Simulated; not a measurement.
`O[SiH2][S][GeH3]` + `CO[SiH3]` → `CO[SiH2][SiH2]O` + `[SH][GeH3]`  (formal exchange of groups at the Si–S bond)

Gas-phase electronic energies from the program, PBE0-D4/def2-TZVP geometries. CCSD(T)/CBS adds triple-zeta CCSD(T) − MP2 to the extrapolated MP2 energy (def2 sets, frozen cores). DFT in def2-TZVPP. For Ge outer-core shells are correlated without core-valence functions, which leaves a few kJ/mol of doubt a bond. Scalar relativity is left out up to krypton. One conformer a species, not always the lowest.

```csv
level,ΔE (kJ/mol),difference from CCSD(T)/CBS
PBE-D4,77.3,-13.3
r2SCAN-D4,87.3,-3.3
ωB97X-V,85.0,-5.6
ωB97M-V,92.3,1.7
B2PLYP,87.6,-3.0
PBE0,79.6,-11.0
HF/def2-TZVPP,90.3,-0.3
SCS-MP2/def2-TZVPP,95.8,5.2
MP2/def2-QZVPP,101.3,10.7
SCS-MP2/def2-QZVPP,97.1,6.5
CCSD(T)/CBS,90.6,0
```

Largest T1 diagnostic among the species: 0.012.

From PBE to PBE0 (25 % exact exchange), in def2-TZVPP and without D4, ΔE moves by +5.1 kJ/mol. The D4 term adds +4.6 kJ/mol with B3LYP and +2.3 kJ/mol with PBE0; it sums over pairs of atoms, weighted by their polarisabilities, and B3LYP, whose exchange is more repulsive, gets the larger term.

B3LYP here is the variant with VWN-RPA as its local correlation; programs differ in this.

CCSD(T)/CBS has its own doubt, a few kJ/mol and more with outer-core shells, so smaller differences from it don't rank the levels.

Wall-clock times of runs on species here (6 to 13 atoms): PBE-D4/def2-TZVPP single point (4 runs), 1 to 3.7 s each on 2 to 4 threads, plus one NVIDIA H100 GPU for one of the runs; PBE0-D4/def2-TZVP vibrational analysis (2 runs), 33 to 80 s each on 2 threads. They ran on AMD EPYC 7R13 or AMD EPYC 9R45 (where recorded). Some hosts and some GPUs were shared, and the program was a development build.
